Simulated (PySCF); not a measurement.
Al₂Br₂Cl₄, neutral, multiplicity 1. Atoms are numbered in the order given.

```xyz
8

Al     1.6613     0.0000    -0.0008
Al    -1.6613     0.0000    -0.0008
Br     0.0000     1.7729     0.0043
Cl     2.6815     0.0000     1.8197
Cl     2.6698     0.0000    -1.8279
Br     0.0000    -1.7729     0.0043
Cl    -2.6815     0.0000     1.8197
Cl    -2.6698     0.0000    -1.8279
```
Charge 0, spin multiplicity 1.

Coordinates come from a PBE0-D3(BJ)/def2-SVP optimisation. The isomer is the one that the SMILES or the coordinates give; other isomers of the formula were not compared.

Computed with PBE0-D3(BJ)/def2-SVP (PySCF).

Frequencies are harmonic and unscaled.

```
mode  ν (cm⁻¹)  IR (km/mol)  moving atoms (share of kinetic energy)
----  --------  -----------  --------------------------------------
1           10          0.5                        Cl 73 %, Br 27 %
2           64          0.0                                Cl 100 %
3           85          0.0                        Cl 52 %, Br 48 %
4           86          0.0                         Cl 85 %, Br 9 %
5          110          0.0                        Cl 77 %, Al 23 %
6          110          7.2                        Cl 59 %, Br 38 %
7          125         10.9                        Cl 71 %, Br 26 %
8          131          0.0               Br 47 %, Cl 39 %, Al 14 %
9          134          4.0               Cl 56 %, Br 28 %, Al 16 %
10         164          0.0               Br 64 %, Cl 26 %, Al 10 %
11         234          0.0                        Al 77 %, Br 23 %
12         257         72.0               Cl 41 %, Al 30 %, Br 29 %
13         266          0.0               Cl 48 %, Br 26 %, Al 25 %
14         374        147.3                        Al 82 %, Br 17 %
15         485        304.5                        Al 51 %, Cl 48 %
16         514          0.0                        Al 59 %, Cl 40 %
17         630          0.0                        Al 68 %, Cl 32 %
18         636        260.9                        Al 68 %, Cl 32 %
```
